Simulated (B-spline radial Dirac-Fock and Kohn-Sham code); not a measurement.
**Auger decay of the 4f7/2 hole in Lr⁺**

System: Lr⁺ in the configuration [Rn] 5f14 7s2.

The run's input, task.json:

```json
{"items": [{
  "Z": 103,
  "q": 1,
  "cfg": [[1, 0, 2], [2, 0, 2], [2, 1, 6], [3, 0, 2], [3, 1, 6], [3, 2, 10], [4, 0, 2], [4, 1, 6], [4, 2, 10], [4, 3, 14], [5, 0, 2], [5, 1, 6], [5, 2, 10], [5, 3, 14], [6, 0, 2], [6, 1, 6], [7, 0, 2]],
  "A": 266,
  "rrms": 5.9465,
  "do": ["binding", "quiet", "decay"],
  "holes": ["K", "L1", "L2", "L3", "M1", "M2", "M3", "M4", "M5", "N1", "N2", "N3", "N4", "N5", "N6", "N7"]
}]}
```

Launch: `python xray_run.py task.json out`

The computed values come from a B-spline atomic structure program: independent-particle radiative and Coulomb Auger rates from relativistic LDA hole-state orbitals, with Dirac-Fock energies. Kinetic energies are configuration averages from the vacuum level; the two-hole energies are estimated from single-hole states.

| transition | kinetic energy (eV) | width (meV) | share (%) |
| --- | --- | --- | --- |
| N7-O2O5 | 33.22 | 4.22 | 0.4 |
| N7-O1O6 | 95.05 | 14.7 | 1.3 |
| N7-O1O7 | 97.82 | 85.2 | 7.6 |
| N7-O3O4 | 132.8 | 66.5 | 5.9 |
| N7-O3O5 | 151.9 | 126 | 11.3 |
| N7-O2O7 | 188.3 | 73.0 | 6.5 |
| N7-O3P1 | 241.3 | 3.75 | 0.3 |
| N7-O4O5 | 283.6 | 11.4 | 1.0 |
| N7-O5O5 | 301.4 | 6.92 | 0.6 |
| N7-O3O6 | 302.1 | 17.3 | 1.5 |
| N7-O3O7 | 305.3 | 129 | 11.5 |
| N7-O4O7 | 438.2 | 113 | 10.1 |
| N7-O5O6 | 452.9 | 9.43 | 0.8 |
| N7-O5O7 | 456.8 | 146 | 13.1 |
| N7-O7P1 | 545.1 | 13.6 | 1.2 |
| N7-O7P2 | 576.0 | 11.9 | 1.1 |
| N7-O7P3 | 596.8 | 17.0 | 1.5 |
| N7-O6O7 | 606.8 | 119 | 10.7 |
| N7-O7O7 | 609.8 | 123 | 11.0 |

The listed channels hold 97 % of the non-radiative rate. Summed by principal shells, of 1.12 eV in all: NOO 93.9 %, NOP 5.8 %, NOQ 0.2 %.
